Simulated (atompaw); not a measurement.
How hard is this gallium PAW (atompaw) potential?

| Item | Value |
| --- | --- |
| Element | Ga |
| Generator | atompaw 4.2.0.5 |
| Type | PAW |
| Functional | LDA (PW92) |
| Relativity | scalar-relativistic |
| Frozen core | [Ar] |
| Valence charge | 13 |
| Reference configuration | 3d10 4s2 4p0 (charge +1) |
| Partial waves | 4s (bound): rc 1.60 bohr; 4s channel at 3.75 Ry: rc 2.70 bohr; 4p (bound, empty): rc 2.70 bohr; 4p channel at 3.1 Ry: rc 2.70 bohr; 3d (bound): rc 0.65 bohr; 3d channel at 0.05 Ry: rc 0.65 bohr |
| Local potential | bessel scheme, radius 2.00 bohr |
| Core correction | smooth core density matched at 1.50 bohr |
| Augmentation charge | besselshape compensation charge, radius 2.30 bohr; PAW radius 2.70 bohr; waves and projectors: custom rrkj gramschmidtortho |

The pseudo-atom Hamiltonian at the reference potential is diagonalised in spherical Bessel functions j_l(qr) that vanish at 20 bohr, with q² up to the cutoff. All-electron valence levels (Ry): 4s -1.2240, 4p -0.6835, 3d -2.0401.

Task: How do the lowest levels (Ry) of each channel move with the cutoff, and are there ghosts?

Result:

```csv
cutoff (Ry),s #1,p #1,p #2,d #1,d #2,f #1,Σ f·Δε (mRy)
8,-1.2115,-0.6826,-0.1736,-0.2244,-0.0782,-0.0476,18175.4
25,-1.2237,-0.6835,-0.1737,-0.2673,-0.0899,-0.0476,17722.1
50,-1.2240,-0.6835,-0.1737,-0.3422,-0.1047,-0.0476,16972.9
100,-1.2240,-0.6835,-0.1737,-1.0468,-0.1576,-0.0476,9926.3
180,-1.2240,-0.6835,-0.1737,-1.9784,-0.1793,-0.0476,611.2
400,-1.2240,-0.6835,-0.1737,-2.0395,-0.1802,-0.0476,0.0
```

Result: no extra level below or beside the all-electron valence levels (s, p, d, f tested); 10 mRy is reached at over 300 Ry and 1 mRy at over 300 Ry.

Run time: the atompaw run behind this needed 2.7 s of wall time on one thread (processor not recorded).
